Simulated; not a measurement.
Values are calculated unless marked as measured or tabulated.
Problem. These are the eigenvalues of the occupied orbitals of an atom or ion with whole-number occupations (eV). Level of theory: Dirac Kohn-Sham, LB94 model potential, spin-unpolarised, spherical densities, finite nucleus; Fermi nuclear charge, rms radius of each element as measured or else 0.836 A^(1/3) + 0.57 fm (a radial shooting solver on a logarithmic mesh with Libxc functionals).

1s1/2: -125069.6

Which element is it, and in what charge state? The configuration may be excited. Open shells, if any, fill j = l - 1/2 first.

Solution. Z = 90, thorium, charge +89: Th89+ in 1s1. The 1s level, -4596.2 hartree, gives Z - s = 95.9 by -(Z - s)^2/2, which with screening and relativity narrows Z to a few neighbours, and the depths must fix Z and the occupations together.

The run behind this needed 0.02 s on one thread (processor not recorded).
